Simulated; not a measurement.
Task: Charge is removed step by step from the 2p (averaged over the sub-levels emptied) level of the selenium ion Se2+, starting from [Ar] 3d10 4s2 4p2. Code: a radial shooting solver on a logarithmic mesh with Libxc functionals. Model: Dirac Kohn-Sham, PBE, spin-unpolarised, spherical densities, point nucleus; open shells are shared between the two j in proportion to 2j + 1. At the starting occupation the eigenvalue is -1436.2 eV. Estimate the energy to remove one whole electron from this level, the eigenvalue at the end, and how far E(n) bends from a straight line.

Result: Delta-SCF 1478.3 eV; final eigenvalue -1521.2 eV; the deviation from the straight line is -10.620 eV at 0.5 electron removed, the largest on the grid computed. Slater's transition state (half an electron removed) gives 1478.2 eV. Integrating minus the eigenvalue over the occupation (Janak's theorem) gives 1478.3 eV. The mean slope of the eigenvalue, de/dn, is 85.0 eV per electron.

Timing: 5 timed runs behind this took 0.08 to 0.09 s of wall time each (median 0.08 s), on one thread (processor not recorded).
